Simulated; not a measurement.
All-electron atom: Sb3+ in [Kr] 4d10 5s1.75 6s0.25 (fractional occupations, a model configuration).

Calculated with a radial shooting solver on a logarithmic mesh with Libxc functionals: scalar-relativistic Kohn-Sham, r2SCAN, spin-polarised, spherical densities, finite nucleus; open shells are filled with parallel spins first (spin-orbit coupling, left out, can overturn this in heavy ions); meta-GGA in the generalised Kohn-Sham scheme; Fermi nuclear charge, rms radius 4.6802 fm.

Energy parts (eV):
total: -176333.447
kinetic: 184428.795
electron-nucleus: -424969.361
Hartree: 68827.945
exchange-correlation: -4620.827

Orbitals (lengths in bohr, moments of r in powers of bohr; <r^-3> diverges for s and p1/2; r(max) is where P^2 peaks):
| orbital | occ. | eigenvalue (eV) | r(max) | <1/r> | <r^2> | <r^-3> |
|---|---|---|---|---|---|---|
| 1s up | 1 | -30391.49 | 0.01835 | 54.32 | 0.001094 | - |
| 1s down | 1 | -30391.47 | 0.01835 | 54.32 | 0.001094 | - |
| 2s up | 1 | -4667.279 | 0.1036 | 12.43 | 0.01772 | - |
| 2s down | 1 | -4667.276 | 0.1036 | 12.43 | 0.01772 | - |
| 2p up | 3 | -4190.227 | 0.08307 | 11.92 | 0.01401 | 5038 |
| 2p down | 3 | -4190.222 | 0.08307 | 11.92 | 0.01401 | 5038 |
| 3s up | 1 | -946.5701 | 0.2995 | 4.437 | 0.1244 | - |
| 3s down | 1 | -946.5544 | 0.2995 | 4.437 | 0.1244 | - |
| 3p up | 3 | -789.9613 | 0.2931 | 4.216 | 0.1250 | 946.8 |
| 3p down | 3 | -789.9445 | 0.2931 | 4.216 | 0.1250 | 946.8 |
| 3d up | 5 | -551.4312 | 0.2447 | 3.976 | 0.1106 | 129.7 |
| 3d down | 5 | -551.4163 | 0.2447 | 3.976 | 0.1106 | 129.7 |
| 4s up | 1 | -183.7284 | 0.7235 | 1.750 | 0.7092 | - |
| 4s down | 1 | -183.6851 | 0.7236 | 1.750 | 0.7090 | - |
| 4p up | 3 | -135.5696 | 0.7628 | 1.596 | 0.8291 | 172.6 |
| 4p down | 3 | -135.5223 | 0.7629 | 1.596 | 0.8282 | 172.6 |
| 4d up | 5 | -65.2005 | 0.8453 | 1.302 | 1.218 | 17.12 |
| 4d down | 5 | -65.0939 | 0.8451 | 1.305 | 1.212 | 17.17 |
| 5s up | 1 | -40.1021 | 1.806 | 0.6472 | 4.512 | - |
| 5s down | 0.75 | -39.6615 | 1.809 | 0.6452 | 4.534 | - |
| 5p up | 0 | -29.5328 | 2.070 | 0.5488 | 6.192 | 21.43 |
| 5p down | 0 | -28.9997 | 2.076 | 0.5556 | 5.928 | 21.88 |
| 5d up | 0 | -16.6367 | 2.997 | 0.3762 | 13.01 | 1.483 |
| 5d down | 0 | -14.3868 | 2.678 | 0.4417 | 9.532 | 2.189 |
| 6s up | 0.25 | -16.3696 | 4.186 | 0.2936 | 21.00 | - |

The highest occupied level is 6s up at -16.370 eV. The configuration is held as typed, so some empty levels lie below it. The electron density at the nucleus is 2.15e+05 e/bohr^3 (large components only). The density falls to 0.001 e/bohr^3 at r = 3.59 bohr. Summed over all electrons, <r^2> = 33.93 bohr^2, which gives a Langevin (diamagnetic) susceptibility term of -26.9 x 10^-6 cm^3/mol.

Run time: the calculation behind this took 0.25 s of wall time on one thread of Arm Neoverse V2. The host was shared with other jobs, which can slow a run.
